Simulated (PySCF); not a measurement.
Intended: C4H9O2Si, charge +1, singlet, at a GFN2-xTB geometry (a state made from the parent by changing its charge), MP2/STO-3G (PySCF).

The PySCF input:
```python
from pyscf import gto, scf, mp

mol = gto.Mole()
mol.atom = '''
    C    -2.792680   -0.693663    0.054661
    C    -1.545599   -1.155601    0.140065
    Si   -0.018499   -0.110207    0.014905
    O     1.476382   -0.573484    0.106171
    C     2.341819   -1.682954    0.282629
    O    -0.295175    1.409012   -0.206714
    C     0.301709    2.684898   -0.382642
    H    -3.018027    0.348966   -0.097010
    H    -3.637019   -1.359571    0.137061
    H    -1.387579   -2.218434    0.294294
    H     2.177105   -2.136616    1.258993
    H     3.361968   -1.305627    0.220860
    H     2.175388   -2.420384   -0.501308
    H     1.383756    2.635588   -0.285174
    H     0.033358    3.047479   -1.374514
    H    -0.111104    3.351189    0.374191
'''
mol.basis = 'sto-3g'
mol.charge = 1
mol.spin = 2
mol.verbose = 3
mol.build()

mf = scf.UHF(mol)
mf.kernel()

pt = mp.MP2(mf)
pt.kernel()
print('E(MP2) = %.10f' % pt.e_tot)
mf.analyze()
```

What the program printed (banner, timings and long lists left out):

```
converged SCF energy = -587.850776479559  <S^2> = 2.0234921  2S+1 = 3.0156208
E(UMP2) = -588.14657117975  E_corr = -0.295794700190336
E(SCS-UMP2) = -588.164955009602  E_corr = -0.314178530042507
E(MP2) = -588.1465711797
**** MO energy ****
                             alpha | beta                alpha | beta
[...]
To work with the spin densities directly, `use mulliken_meta_spin()` only printing them here.

 ** Mulliken spin pop alpha/beta on meta-lowdin orthogonal AOs **
 ** Mulliken Spin Density (per atom)  **
spin density of  0 C =      1.11631
spin density of  1 C =      1.04696
spin density of  2 Si =     -0.02826
spin density of  3 O =      0.01750
spin density of  4 C =     -0.00223
spin density of  5 O =      0.04340
spin density of  6 C =     -0.00852
spin density of  7 H =     -0.06592
spin density of  8 H =     -0.06569
spin density of  9 H =     -0.05914
spin density of  10 H =      0.00115
spin density of  11 H =     -0.00049
spin density of  12 H =      0.00108
spin density of  13 H =      0.00039
spin density of  14 H =      0.00185
spin density of  15 H =      0.00161
 ** Mulliken pop alpha/beta on meta-lowdin orthogonal AOs **
 ** Mulliken atomic charges   ( Nelec_alpha | Nelec_beta ) **
charge of  0C =     -0.06239  (     3.58935      2.47304 )
charge of  1C =     -0.09278  (     3.56987      2.52291 )
charge of  2Si =      1.09893  (     6.43641      6.46467 )
charge of  3O =     -0.30360  (     4.16055      4.14305 )
charge of  4C =      0.03371  (     2.98203      2.98426 )
charge of  5O =     -0.29624  (     4.16982      4.12642 )
charge of  6C =      0.03279  (     2.97935      2.98787 )
charge of  7H =      0.05696  (     0.43856      0.50448 )
charge of  8H =      0.07020  (     0.43206      0.49774 )
charge of  9H =      0.07418  (     0.43334      0.49248 )
charge of  10H =      0.05897  (     0.47109      0.46994 )
charge of  11H =      0.07507  (     0.46222      0.46271 )
charge of  12H =      0.05849  (     0.47130      0.47021 )
charge of  13H =      0.05611  (     0.47214      0.47175 )
charge of  14H =      0.06922  (     0.46631      0.46446 )
charge of  15H =      0.07039  (     0.46561      0.46400 )

WARN: System has nonzero charge 1; the dipole moment is origin-dependent.
Location of origin: [0. 0. 0.]

Dipole moment(X, Y, Z, Debye):  0.61789, -1.23637,  0.18555
```

### Question
Diagnose this run.

### Answer
The spin was typed as 2, another state of the same parity. The run ends without an error, but with the wrong result: -588.14657 Eh against -588.32373 Eh for the correct input (111.2 kcal/mol). Signs: electrons (alpha, beta) 32, 30 in place of 31, 31; <S^2> 2.02 in place of 0.00; MP2 correlation energy -0.2958 Eh in place of -0.3475 Eh. Mend: spin=0.
```diff
 mol.charge = 1
-mol.spin = 2
+mol.spin = 0
 mol.build()
-mf = scf.UHF(mol)
+mf = scf.RHF(mol)
 mf.kernel()
```
